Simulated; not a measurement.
Reaction (ligand exchange at the Si–C bond): `FCC[SiH3]` + `NCBCl` → `[SiH3]NCBCl` + `CCF`

Computed with an electronic-structure code on PBE0-D4/def2-TZVP structures; ΔE is electronic, products minus reactants. CBS: MP2 limit from def2 TZ/QZ plus the TZ coupled-cluster correction, frozen cores. Each species was taken in one conformer, which may not be the lowest.

```csv
species,CCSD(T)/CBS(def2) energy (Eh)
`FCC[SiH3]`,-469.17718
`NCBCl`,-580.36274
`[SiH3]NCBCl`,-870.65653
`CCF`,-178.90141
```

Problem. Work out ΔE.

Solution. ΔE = (-870.65653) + (-178.90141) − (-469.17718) − (-580.36274) = -0.01802 Eh = -47.3 kJ/mol.

Largest T1 diagnostic among the species: 0.011.

In def2-TZVPP, CCSD(T) changes the Hartree–Fock value by +10.1 kJ/mol (the triples alone add +1.3 kJ/mol) and MP2 changes it by +7.9 kJ/mol.

Wall times of runs on species here: PBE0-D4/def2-TZVP vibrational analysis (3 runs), 30 s to 3.3 min each. They ran on 2 threads of Arm Neoverse V1 or Arm Neoverse V2 (where recorded). Some shared hosts; development build.
